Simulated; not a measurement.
All-electron atom: neutral copernicium in [Rn] 5f14 6d10 7s2 (a chosen configuration; the ground configuration is not known).

All-electron calculation, scalar-relativistic Kohn-Sham, r2SCAN, spin-polarised, spherical densities, finite nucleus; meta-GGA in the generalised Kohn-Sham scheme; Fermi nuclear charge, rms radius 6.07 fm (estimated from 0.836 A^(1/3) + 0.57 fm). Program: a radial shooting solver on a logarithmic mesh with Libxc functionals.

Energy parts (eV):
| part | energy |
|---|---|
| total | -1276627.24 |
| kinetic | 1689471.39 |
| electron-nucleus | -3402566.85 |
| Hartree | 455028.84 |
| exchange-correlation | -18560.62 |

Orbitals (lengths in bohr, moments of r in powers of bohr; <r^-3> diverges for s and p1/2; r(90%) holds 90 % of the orbital's charge):
| orbital | occ. | eigenvalue (eV) | <r^-3> | <r^4> | r(90%) | <1/r> |
|---|---|---|---|---|---|---|
| 1s | 2 | -192337.6 | - | 6.225e-08 | 0.0187 | 187.1 |
| 2s | 2 | -39194.27 | - | 7.571e-06 | 0.0652 | 44.20 |
| 2p | 6 | -29445.89 | 116200 | 9.221e-06 | 0.0685 | 31.38 |
| 3s | 2 | -10517.65 | - | 0.0002696 | 0.159 | 15.75 |
| 3p | 6 | -7911.747 | 30640 | 0.0004016 | 0.176 | 12.29 |
| 3d | 10 | -6324.689 | 2680 | 0.0003253 | 0.167 | 11.04 |
| 4s | 2 | -3007.414 | - | 0.005029 | 0.328 | 6.872 |
| 4p | 6 | -2162.919 | 8909 | 0.008178 | 0.371 | 5.591 |
| 4d | 10 | -1556.566 | 735.6 | 0.009992 | 0.391 | 4.995 |
| 4f | 14 | -994.3846 | 172.1 | 0.009117 | 0.384 | 4.628 |
| 5s | 2 | -776.0288 | - | 0.07384 | 0.639 | 3.235 |
| 5p | 6 | -497.3554 | 2509 | 0.1343 | 0.742 | 2.650 |
| 5d | 10 | -276.4032 | 184.0 | 0.2305 | 0.852 | 2.267 |
| 5f | 14 | -73.6246 | 31.41 | 0.5765 | 1.07 | 1.829 |
| 6s | 2 | -137.4405 | - | 1.314 | 1.31 | 1.473 |
| 6p | 6 | -62.5897 | 494.2 | 3.459 | 1.67 | 1.125 |
| 6d | 10 | -8.4068 | 19.55 | 23.51 | 2.67 | 0.7476 |
| 7s | 2 | -9.6132 | - | 72.06 | 3.58 | 0.5246 |

The highest occupied level is 6d at -8.407 eV. Summed over all electrons, <r^2> = 77.53 bohr^2, which gives a Langevin (diamagnetic) susceptibility term of -61.4 x 10^-6 cm^3/mol. The electron density at the nucleus is 4.052e+07 e/bohr^3 (large components only). The density falls to 0.001 e/bohr^3 at r = 4.27 bohr.

The run behind this took 0.36 s on one thread (processor not recorded).
